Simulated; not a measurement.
Md62+, 39 electrons, occupied as [Kr] 4d3 (the NIST ground configuration).

Calculated with a radial shooting solver on a logarithmic mesh with Libxc functionals: scalar-relativistic Kohn-Sham, r2SCAN, spin-polarised, spherical densities, finite nucleus; open shells are filled with parallel spins first (spin-orbit coupling, left out, can overturn this in heavy ions); meta-GGA in the generalised Kohn-Sham scheme; Fermi nuclear charge, rms radius 5.89 fm (estimated from 0.836 A^(1/3) + 0.57 fm).

Energy parts (eV):
total: -882748.91
kinetic: 1103547.99
electron-nucleus: -2128895.19
Hartree: 153711.77
exchange-correlation: -11113.48

Orbitals (lengths in bohr, moments of r in powers of bohr; r(90%) holds 90 % of the orbital's charge):
orbital  occ.  eigenvalue (eV)  r(90%)
1s up       1        -150046.5  0.0221
1s down     1        -150046.5  0.0221
2s up       1        -32111.75  0.0777
2s down     1        -32103.99  0.0777
2p up       3        -26420.82  0.0778
2p down     3        -26414.02  0.0778
3s up       1        -10949.47   0.186
3s down     1        -10947.22   0.186
3p up       3        -9381.823   0.198
3p down     3        -9379.053   0.198
3d up       5        -8250.343   0.186
3d down     5        -8244.456   0.186
4s up       1        -5140.927   0.361
4s down     1        -5122.351   0.361
4p up       3        -4568.772   0.386
4p down     3        -4550.541   0.386
4d up       3        -4114.948   0.390
4d down     0        -4096.406   0.390

The highest occupied level is 4d up at -4114.9 eV. Spin moment in Bohr magnetons: 3. For comparison, the ionisation energy in NIST's Atomic Spectra Database is 4194 eV (theoretical). In exact Kohn-Sham theory the highest level is minus the ionisation energy, but local and semilocal functionals leave it too shallow, through self-interaction and a potential that decays too fast; potentials with the right tail come closer. The spin density at the nucleus is -183.3 e/bohr^3 (1s -15.3, 2s -339.9, 3s 159.9, 4s 12.0). Summed over all electrons, <r^2> = 1.241 bohr^2, which gives a Langevin (diamagnetic) susceptibility term of -0.983 x 10^-6 cm^3/mol.

The run behind this needed 0.21 s of wall time on one thread (processor not recorded).
